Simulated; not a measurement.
Geometry optimisation, RHF/STO-3G.

Input:

```yaml
crystal:
  periodic: [false, false, false]
  atoms:
    - { symbol: "N", position_ang: [-0.4462, 1.3792, 0.0274] }
    - { symbol: C, position_ang: [0.3116, 0.2567, 0.3406] }
    - { symbol: B, position_ang: [-0.5982, -0.9788, 0.7454] }
    - { symbol: Si, position_ang: [0.5245, -0.8754, -1.0184] }
    - { symbol: H, position_ang: [-0.54562, 1.50016, -1.02021] }
    - { symbol: H, position_ang: [-1.4577, 1.28103, 0.38107] }
    - { symbol: H, position_ang: [1.2466, 0.4533, 0.9614] }
    - { symbol: H, position_ang: [-1.2416, -1.5169, 1.5122] }
    - { symbol: H, position_ang: [-0.5657, -0.8347, -2.0312] }
    - { symbol: H, position_ang: [1.4844, -1.9305, -0.9316] }
basis:
  gaussian: { orbitals: STO-3G }
hamiltonian:
  xc: hf
relax:
  f_tol: 0.015
  max_steps: 40
```

Run as:

```bash
$ dft run input.yaml --threads 1 --pin off --max-ram 2048MiB --backend cpu --events-out ev --progress --plain --runs-dir out
```

Task: Where does it end, and by what steps?

Result: It converged. Limits of this set-up: minimal basis. After 22 steps the energy has fallen by 2.146 eV; H5 moved furthest, 0.89 Å.

```csv
step,energy less start (eV),largest force component (eV/Å),accepted
0,0.0000,5.119,yes
1,-1.6712,1.442,yes
2,-1.9309,1.189,yes
3,-1.9990,0.624,yes
4,-2.0680,0.318,yes
5,-2.0785,0.246,yes
6,-2.0840,0.163,yes
7,-2.0697,0.501,no
8,-2.0861,0.058,yes
9,-2.0905,0.150,yes
10,-2.0899,0.815,no
11,-2.0973,0.092,yes
12,-2.1050,0.223,yes
13,-2.1114,0.589,yes
14,-2.1343,0.193,yes
15,-2.1401,0.339,yes
16,-2.1455,0.065,yes
17,-2.1458,0.057,yes
18,-2.1462,0.044,yes
19,-2.1463,0.024,yes
20,-2.1460,0.145,no
21,-2.1464,0.020,yes
22,-2.1465,0.008,yes
```

```xyz
10
Properties=species:S:1:pos:R:3
N -0.593 1.504 0.237
C 0.139 0.213 0.271
B -0.460 -1.120 0.815
Si 0.310 -1.224 -0.898
H -0.158 2.096 -0.492
H -1.546 1.326 -0.122
H 1.121 0.369 0.715
H -1.203 -1.465 1.628
H -0.549 -1.355 -2.023
H 1.651 -1.609 -1.164
```

Whether the end is a true minimum wasn't checked by a vibrational analysis.

Time of the run: 26 s on 1 thread of Arm Neoverse V1 (shared host), peak memory 0.12 GiB.
